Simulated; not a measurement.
All-electron atom: Zr4+ in [Kr].

Method: scalar-relativistic Kohn-Sham, PBE, spin-polarised, spherical densities, point nucleus; computed with a radial shooting solver on a logarithmic mesh with Libxc functionals.

Energy parts (eV):
| part | energy |
|---|---|
| total | -97844.096 |
| kinetic | 100610.312 |
| electron-nucleus | -234061.183 |
| Hartree | 38673.931 |
| exchange-correlation | -3067.156 |

Orbitals (lengths in bohr, moments of r in powers of bohr; r(max) is where P^2 peaks):
orbital  occ.  eigenvalue (eV)   r(max)
1s          2        -17868.09  0.02414
2s          2        -2513.128   0.1370
2p          6        -2245.719   0.1095
3s          2        -447.6223   0.4081
3p          6        -360.5032   0.4022
3d         10        -217.5940   0.3473
4s          2         -95.5800    1.071
4p          6         -72.8010    1.163

The highest occupied level is 4p at -72.801 eV. For comparison, the ionisation energy in NIST's Atomic Spectra Database is 80.35 eV (semi-empirical). In exact Kohn-Sham theory the highest level is minus the ionisation energy, but local and semilocal functionals leave it too shallow, through self-interaction and a potential that decays too fast; potentials with the right tail come closer. Summed over all electrons, <r^2> = 19.66 bohr^2, which gives a Langevin (diamagnetic) susceptibility term of -15.6 x 10^-6 cm^3/mol. The density falls to 0.001 e/bohr^3 at r = 2.89 bohr.

The run behind this took 0.24 s on one thread (processor not recorded).
